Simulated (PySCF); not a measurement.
Species: C₃H₈SSi.
Geometry (PBE0-D3(BJ)/def2-SVP, Å), atoms numbered from 1 in this order:
```xyz
13
C3H8SSi angstrom
Si     2.2799    0.3517    0.6675
S      0.6099    1.4224   -0.1476
C     -0.4799    0.0228   -0.4538
C     -1.9470    0.2146   -0.2075
C     -1.1536   -0.6887    0.6845
H      3.3276    1.3731    0.9560
H      2.8023   -0.6510   -0.3104
H      1.9070   -0.3650    1.9247
H     -0.1954   -0.5742   -1.3261
H     -2.2639    1.1789    0.1986
H     -2.6413   -0.2278   -0.9266
H     -0.9326   -0.3382    1.6962
H     -1.2911   -1.7698    0.5955
```

Computed with PBE0-D3(BJ)/def2-SVP geometry optimisation, gas phase in PySCF.

Take the most abundant isotopes and a rigid rotor. The values belong to one conformer with, in the numbering `[SiH3:1][S:2][CH:3]1[CH2:4][CH2:5]1`, Si1–S2–C3–C4 142°.

Question: What are A, B and C (GHz)?

Answer: Ia = 76.34, Ib = 268.92, Ic = 318.38 u·Å²; 505379 MHz·u·Å²/I gives 6620, 1879 and 1587 MHz, that is A = 6.6198, B = 1.8793, C = 1.5874 GHz.

Question: Classify the top.

Answer: An asymmetric top. Ray's parameter κ = (2B − A − C)/(A − C) = -0.884; −1 is the prolate and +1 the oblate limit.

Question: What does the inertial defect say?

Answer: Not planar: Δ = Ic − Ia − Ib = -26.89 u·Å². For a rigid frame Δ = −2 Σ m c², so Σ m c² = 13.45 u·Å² lies off the ab plane: 8.54 from hydrogen and 4.91 from heavier atoms. The atom farthest from that plane is 1.63 Å away.

Question: Predict some low-J microwave lines.

Answer: The dipole components are |μa| = 0.85 D, |μb| = 1.23 D, |μc| = 0.39 D. The squared components, which scale the intensities, stand as 0.47 : 1.00 : 0.10 (a : b : c). Some lines, for components of 0.1 D or more:

```tsv
type	branch	J(Ka,Kc)	MHz	lower level (cm⁻¹)
a	Q	2(1,1) ← 2(1,2)	876	0.495
b	R	2(0,2) ← 1(1,1)	2180	0.274
a	R	1(0,1) ← 0(0,0)	3467	0.000
c	Q	2(1,2) ← 2(0,2)	4462	0.346
c	Q	1(1,1) ← 1(0,1)	4741	0.116
b	Q	1(1,0) ← 1(0,1)	5032	0.116
b	Q	2(1,1) ← 2(0,2)	5337	0.346
a	R	2(1,2) ← 1(1,1)	6641	0.274
a	R	2(0,2) ← 1(0,1)	6920	0.116
a	R	2(1,1) ← 1(1,0)	7225	0.283
b	R	1(1,1) ← 0(0,0)	8207	0.000
c	R	1(1,0) ← 0(0,0)	8499	0.000
b	R	2(1,2) ← 1(0,1)	11382	0.116
c	R	2(1,1) ← 1(0,1)	12258	0.116
c	Q	2(2,1) ← 2(1,1)	14222	0.525
b	Q	2(2,0) ← 2(1,1)	14235	0.525
b	Q	2(2,1) ← 2(1,2)	15097	0.495
b	R	2(2,1) ← 1(1,0)	21447	0.283
c	R	2(2,0) ← 1(1,0)	21460	0.283
c	R	2(2,1) ← 1(1,1)	21739	0.274
b	R	2(2,0) ← 1(1,1)	21752	0.274
```

Question: Estimate the classical rotational partition function at 10 K, 50 K and 100 K.

Answer: Point group C1, symmetry number σ = 1; q = (√π/σ)·√((kT/h)³/(ABC)), k/h = 20836.6 MHz/K: 1200 at 10 K, 13400 at 50 K, 37900 at 100 K.

No PBE0-D3(BJ)/def2-SVP frequencies stand behind this structure, so it isn't proved a minimum. These are rigid-rotor constants of the computed structure; measured ground-state constants (B0) also hold zero-point vibration. A rigid rotor knows nothing of internal rotation, which can split or shift real lines.

Time: 30 s wall; peak memory 0.50 GiB. Hardware: one thread of an AMD EPYC 7R43, shared host with 256 logical CPUs at a one-minute load of 53. That covers the optimisation of the geometry.
